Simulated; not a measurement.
# Worked example: C2H5FMg + CH2Br → C2H5Mg + CH2BrF

Species: C2H5FMg `C[CH2][Mg][F]`, singlet; CH2Br `[CH2]Br`, doublet; C2H5Mg `C[CH2][Mg]`, doublet; CH2BrF `FCBr`, singlet. A radical takes F: the energy is the difference in strength between the Mg–F bond broken and the C–F bond made.

Shapes, held fixed at every level: PBE0-D4/def2-TZVP. Programs: an electronic-structure code. The zero-point and thermal change to 298 K, harmonic and unscaled (PBE0-D4/def2-TZVP), is +10.4 kJ/mol.

At CCSD(T)/def2-TZVPP; 1 Eh = 2625.50 kJ/mol:

| species | energy (Eh) |
| --- | --- |
| C2H5FMg | -378.687830 |
| CH2Br | -2611.872211 |
| C2H5Mg | -278.841500 |
| CH2BrF | -2711.672087 |

Work out ΔH(298 K) of the reaction at this level.


1. Products less reactants: (-278.841500) + (-2711.672087) − [(-378.687830) + (-2611.872211)] = 0.046454 Eh = +122.0 kJ/mol.
2. With the thermal change: +122.0 + (+10.4) = +132.4 kJ/mol.

Other levels give +116.3 (PBE0-D4/def2-TZVPP) to +140.4 kJ/mol (HF/def2-TZVPP). No measured value is set beside it here. Open shells run unrestricted. Relativity is left out for Br. Outer-core shells of Br, Mg are correlated in most correlated rows, in sets that cover them unevenly.

Time and hardware: 28 timed runs behind this (inputs of 4 to 9 atoms) took 0.85 s to 1.8 min of wall time each (median 3.8 s), on 2 threads (processor not recorded). The program was a development build.
